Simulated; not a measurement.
`[SiH3]C1([SiH3])[SiH2]S1` + `[OH][GeH2][OH]` → `[OH][GeH2][SiH3]` + `OC1([SiH3])[SiH2]S1`  (redistribution)

Gas-phase electronic energies from the program, PBE0-D4/def2-TZVP geometries. CCSD(T)/CBS adds triple-zeta CCSD(T) − MP2 to the extrapolated MP2 energy (def2 sets, frozen cores). DFT in def2-TZVPP. For Ge outer-core shells are correlated without core-valence functions, which leaves a few kJ/mol of doubt a bond. Scalar relativity is left out up to krypton. Each species was taken in one conformer, which may not be the lowest.

`[SiH3]C1([SiH3])[SiH2]S1`:

Z-matrix (Å, degrees):
```
Si
C 1 1.864
H 1 1.489 2 109.6
H 1 1.486 2 109.5 3 120.1
H 1 1.486 2 110.1 3 -119.7
Si 2 1.864 1 119.4 3 55.7
Si 2 1.842 1 117.7 3 -98.3
S 2 1.900 1 110.9 3 -173.4
H 6 1.486 2 109.5 1 -175.8
H 6 1.489 2 109.6 1 -55.7
H 6 1.486 2 110.1 1 64.0
H 7 1.478 2 118.8 1 150.2
H 7 1.478 2 118.8 1 4.2
```

`[OH][GeH2][OH]`:

Cartesian coordinates in Å:
```
O -0.013 -0.291 1.536
Ge 0.409 0.264 -0.097
O -0.110 -0.913 -1.317
H -0.871 0.017 1.831
H -0.285 1.618 -0.351
H 1.932 0.266 -0.178
H -1.062 -0.962 -1.424
```

`[OH][GeH2][SiH3]`:

```xyz
9

O     0.322    0.127    2.105
Ge   -0.052   -0.818    0.630
Si   -0.260    0.648   -1.245
H     1.180    0.556    2.057
H     1.061   -1.866    0.402
H    -1.367   -1.530    0.982
H    -0.518   -0.135   -2.483
H     1.007    1.410   -1.417
H    -1.374    1.607   -1.031
```

`OC1([SiH3])[SiH2]S1`:

```xyz
11

O    -0.813   -1.487    0.677
C    -0.104   -0.360    0.290
Si   -1.234    1.115    0.016
Si    1.545   -0.439   -0.570
S     1.348    0.144    1.424
H    -0.212   -2.232    0.790
H    -2.304    0.755   -0.952
H    -0.403    2.209   -0.547
H    -1.848    1.544    1.298
H     2.068   -1.800   -0.835
H     1.957    0.551   -1.591
```

| level | ΔE (kJ/mol) |
| --- | --- |
| r2SCAN-D4 | 133.4 |
| PBE0-D4 | 130.2 |

(1) What does CCSD(T)/CBS give? (An estimate is asked.)

Largest T1 diagnostic among the species: 0.014.

Answers

(1) Computed: +151.7 kJ/mol. The listed levels differ from it by -18.3, -21.5 kJ/mol.

From PBE to PBE0 (25 % exact exchange), in def2-TZVPP and without D4, ΔE moves by +14.2 kJ/mol. The D4 term adds +8.5 kJ/mol with B3LYP and +4.6 kJ/mol with PBE0; it sums over pairs of atoms, weighted by their polarisabilities, and B3LYP, whose exchange is more repulsive, gets the larger term.

B3LYP here is the variant with VWN-RPA as its local correlation; programs differ in this.

CCSD(T)/CBS has its own doubt, a few kJ/mol and more with outer-core shells, so smaller differences from it don't rank the levels.

Wall-clock times of runs on species here (7 to 13 atoms): PBE0-D4/def2-TZVPP single point (4 runs), 0.8 to 7.5 s each on 2 to 4 threads; r2SCAN-D4/def2-TZVPP single point (4 runs), 1.4 to 12 s each on 2 to 4 threads; PBE0-D4/def2-TZVP relaxation (4 runs), 13 to 75 s each on 2 to 4 threads; PBE0-D4/def2-TZVP vibrational analysis (2 runs), 27 to 64 s each on 2 threads; CCSD(T)/def2-TZVPP single point (4 runs), 15 s to 11 min each on 2 to 4 threads. They ran on Arm Neoverse N1 or Arm Neoverse V2 (where recorded). Some hosts were shared, and the program was a development build.
